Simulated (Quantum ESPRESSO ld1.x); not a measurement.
ld1.x (Quantum ESPRESSO 7.5) input

```
 &input
    atom='Cf',
    iswitch=1,
    rel=2,
    dft='REVPBE',
    config='[Rn] 5f9.5 7s1.5',
    rel_dist='energy',
    verbosity='high',
    lsmall=.true.,
    prefix='ld1',
    max_out_wfc=37,
    file_charge='ld1.rho',
 /
```

It prints (banner and zero overlaps left out):

```
     Program LD1 v.7.5 starts

     --------------------------- All-electron run ----------------------------

     dirac relativistic calculation

     atomic number is 98.00
     dft =REVPBE   lsd =0 sic =0 latt =0  beta=0.20 tr2=1.0E-14
     Exchange-correlation= REVPBE
                           (   1   4   4   4   0   0   0)
     mesh =2149 r(mesh) =  99.38811 a.u. xmin = -8.00 dx = 0.00800
     1 Ry =  13.60569312 eV, c = 137.03599908

     n l j   nl                  e(Ry)          e(Ha)          e(eV)
     Spin orbit split results
     1 0 0.5 1S 1( 2.00)   -9956.539852618   -4978.269926309-135465.6258016
     2 0 0.5 2S 1( 2.00)   -1905.890731643    -952.945365822 -25930.9644207
     2 1 0.5 2P 1( 2.00)   -1840.350627905    -920.175313952 -25039.2458820
     2 1 1.5 2P 1( 4.00)   -1452.784817291    -726.392408645 -19766.1443978
     3 0 0.5 3S 1( 2.00)    -491.044706990    -245.522353495  -6681.0035930
     3 1 0.5 3P 1( 2.00)    -461.462660005    -230.731330003  -6278.5193398
     3 1 1.5 3P 1( 4.00)    -370.666989811    -185.333494905  -5043.1813142
     4 0 0.5 4S 1( 2.00)    -130.054803931     -65.027401965  -1769.4857515
     4 1 0.5 4P 1( 2.00)    -116.520905053     -58.260452527  -1585.3476766
     4 1 1.5 4P 1( 4.00)     -92.102453660     -46.051226830  -1253.1177204
     3 2 1.5 3D 1( 4.00)    -325.454708573    -162.727354287  -4428.0368903
     3 2 2.5 3D 1( 6.00)    -307.773599769    -153.886799885  -4187.4731498
     5 0 0.5 5S 1( 2.00)     -30.108444110     -15.054222055   -409.6462510
     5 1 0.5 5P 1( 2.00)     -24.622240980     -12.311120490   -335.0026548
     5 1 1.5 5P 1( 4.00)     -18.424209291      -9.212104646   -250.6741376
     4 2 1.5 4D 1( 4.00)     -71.079077893     -35.539538947   -967.0801213
     4 2 2.5 4D 1( 6.00)     -66.704333359     -33.352166679   -907.5586897
     6 0 0.5 6S 1( 2.00)      -4.770757383      -2.385378691    -64.9094609
     5 2 1.5 5D 1( 4.00)     -10.482682699      -5.241341350   -142.6241639
     5 2 2.5 5D 1( 6.00)      -9.562578387      -4.781289194   -130.1055070
     4 3 2.5 4F 1( 6.00)     -39.009768225     -19.504884113   -530.7549353
     4 3 3.5 4F 1( 8.00)     -37.810906012     -18.905453006   -514.4435839
     6 1 0.5 6P 1( 2.00)      -3.152796532      -1.576398266    -42.8959821
     6 1 1.5 6P 1( 4.00)      -2.179280968      -1.089640484    -29.6506281
     5 3 2.5 5F 1( 6.00)      -1.018560461      -0.509280231    -13.8582211
     5 3 3.5 5F 1( 3.50)      -0.896584648      -0.448292324    -12.1986556
     7 0 0.5 7S 1( 1.50)      -0.731143556      -0.365571778     -9.9477148
     Averaged results
     1 0     1S 1( 2.00)   -9956.539852618   -4978.269926309-135465.6258016
     2 0     2S 1( 2.00)   -1905.890731643    -952.945365822 -25930.9644207
     2 1     2P 1( 6.00)   -1581.973420829    -790.986710414 -21523.8448925
     3 0     3S 1( 2.00)    -491.044706990    -245.522353495  -6681.0035930
     3 1     3P 1( 6.00)    -400.932213209    -200.466106604  -5454.9606560
     4 0     4S 1( 2.00)    -130.054803931     -65.027401965  -1769.4857515
     4 1     4P 1( 6.00)    -100.241937458     -50.120968729  -1363.8610391
     3 2     3D 1(10.00)    -314.846043291    -157.423021645  -4283.6986460
     5 0     5S 1( 2.00)     -30.108444110     -15.054222055   -409.6462510
     5 1     5P 1( 6.00)     -20.490219854     -10.245109927   -278.7836434
     4 2     4D 1(10.00)     -68.454231173     -34.227115586   -931.3672623
     6 0     6S 1( 2.00)      -4.770757383      -2.385378691    -64.9094609
     5 2     5D 1(10.00)      -9.930620112      -4.965310056   -135.1129698
     4 3     4F 1(14.00)     -38.324704103     -19.162352052   -521.4341631
     6 1     6P 1( 6.00)      -2.503786156      -1.251893078    -34.0657461
     5 3     5F 1( 9.50)      -0.948859997      -0.474429998    -12.9098979
     7 0     7S 1( 1.50)      -0.731143556      -0.365571778     -9.9477148

     final scf error:  8.8E-15 reached in  30 iterations

     Etot =  -66219.284170 Ry,  -33109.642085 Ha, -900959.259240 eV

     Ekin =   84597.156593 Ry,   42298.578297 Ha, 1151002.951686 eV
     Encl = -174134.883722 Ry,  -87067.441861 Ha,-2369225.789925 eV
     Eh   =   24398.801966 Ry,   12199.400983 Ha,  331962.612121 eV
     Exc  =   -1080.359008 Ry,    -540.179504 Ha,  -14699.033121 eV

     normalization and overlap integrals

     s(1S/1S) =  1.000000  <r> =   0.0124  <r2> =    0.0002  r(max) =   0.0072
     LC norm =  0.85143467 + SC norm =  0.14856533 =  1.00000000
     s(2S/2S) =  1.000000  <r> =   0.0511  <r2> =    0.0032  r(max) =   0.0438
     LC norm =  0.96454673 + SC norm =  0.03545327 =  1.00000000
     s(2P/2P) =  1.000000  <r> =   0.0410  <r2> =    0.0022  r(max) =   0.0315
     LC norm =  0.96443729 + SC norm =  0.03556271 =  1.00000000
     s(2P/2P) =  1.000000  <r> =   0.0521  <r2> =    0.0033  r(max) =   0.0404
     LC norm =  0.97080039 + SC norm =  0.02919961 =  1.00000000
     s(3S/3S) =  1.000000  <r> =   0.1334  <r2> =    0.0205  r(max) =   0.1238
     LC norm =  0.98772754 + SC norm =  0.01227246 =  1.00000000
     s(3P/3P) =  1.000000  <r> =   0.1249  <r2> =    0.0184  r(max) =   0.1152
     LC norm =  0.98778040 + SC norm =  0.01221960 =  1.00000000
     s(3P/3P) =  1.000000  <r> =   0.1448  <r2> =    0.0244  r(max) =   0.1341
     LC norm =  0.98966019 + SC norm =  0.01033981 =  1.00000000
     s(4S/4S) =  1.000000  <r> =   0.2883  <r2> =    0.0940  r(max) =   0.2756
     LC norm =  0.99543702 + SC norm =  0.00456298 =  1.00000000
     s(4P/4P) =  1.000000  <r> =   0.2858  <r2> =    0.0931  r(max) =   0.2712
     LC norm =  0.99554584 + SC norm =  0.00445416 =  1.00000000
     s(4P/4P) =  1.000000  <r> =   0.3240  <r2> =    0.1192  r(max) =   0.3082
     LC norm =  0.99626715 + SC norm =  0.00373285 =  1.00000000
     s(3D/3D) =  1.000000  <r> =   0.1244  <r2> =    0.0182  r(max) =   0.1030
     LC norm =  0.98976442 + SC norm =  0.01023558 =  1.00000000
     s(3D/3D) =  1.000000  <r> =   0.1301  <r2> =    0.0197  r(max) =   0.1072
     LC norm =  0.99021275 + SC norm =  0.00978725 =  1.00000000
     s(5S/5S) =  1.000000  <r> =   0.5895  <r2> =    0.3888  r(max) =   0.5661
     LC norm =  0.99844318 + SC norm =  0.00155682 =  1.00000000
     s(5P/5P) =  1.000000  <r> =   0.6090  <r2> =    0.4167  r(max) =   0.5752
     LC norm =  0.99854785 + SC norm =  0.00145215 =  1.00000000
     s(5P/5P) =  1.000000  <r> =   0.6896  <r2> =    0.5339  r(max) =   0.6486
     LC norm =  0.99881480 + SC norm =  0.00118520 =  1.00000000
     s(4D/4D) =  1.000000  <r> =   0.3182  <r2> =    0.1167  r(max) =   0.2961
     LC norm =  0.99648348 + SC norm =  0.00351652 =  1.00000000
     s(4D/4D) =  1.000000  <r> =   0.3293  <r2> =    0.1247  r(max) =   0.3058
     LC norm =  0.99665104 + SC norm =  0.00334896 =  1.00000000
     s(6S/6S) =  1.000000  <r> =   1.2991  <r2> =    1.8870  r(max) =   1.1913
     LC norm =  0.99962249 + SC norm =  0.00037751 =  1.00000000
     s(5D/5D) =  1.000000  <r> =   0.7578  <r2> =    0.6524  r(max) =   0.6914
     LC norm =  0.99902717 + SC norm =  0.00097283 =  1.00000000
     s(5D/5D) =  1.000000  <r> =   0.7856  <r2> =    0.7012  r(max) =   0.7139
     LC norm =  0.99908588 + SC norm =  0.00091412 =  1.00000000
     s(4F/4F) =  1.000000  <r> =   0.3132  <r2> =    0.1142  r(max) =   0.2564
     LC norm =  0.99699361 + SC norm =  0.00300639 =  1.00000000
     s(4F/4F) =  1.000000  <r> =   0.3185  <r2> =    0.1179  r(max) =   0.2605
     LC norm =  0.99706274 + SC norm =  0.00293726 =  1.00000000
     s(6P/6P) =  1.000000  <r> =   1.4487  <r2> =    2.3629  r(max) =   1.2905
     LC norm =  0.99969925 + SC norm =  0.00030075 =  1.00000000
     s(6P/6P) =  1.000000  <r> =   1.7138  <r2> =    3.3153  r(max) =   1.5024
     LC norm =  0.99978711 + SC norm =  0.00021289 =  1.00000000
     s(5F/5F) =  1.000000  <r> =   1.1500  <r2> =    1.6314  r(max) =   0.8651
     LC norm =  0.99953078 + SC norm =  0.00046922 =  1.00000000
     s(5F/5F) =  1.000000  <r> =   1.1915  <r2> =    1.7647  r(max) =   0.8790
     LC norm =  0.99955607 + SC norm =  0.00044393 =  1.00000000
     s(7S/7S) =  1.000000  <r> =   3.4958  <r2> =   13.7251  r(max) =   3.0619
     LC norm =  0.99995108 + SC norm =  0.00004892 =  1.00000000

     LC charge = 96.11858263 + SC charge =  0.88141737 = 97.00000000

     ------------------------ End of All-electron run ------------------------
```

Run on one thread of a shared host, so times are rough (Intel(R) Xeon(R) Processor @ 2.60GHz): 0.53 s of CPU time, 1.4 s wall, 30 iterations on 2149 mesh points.
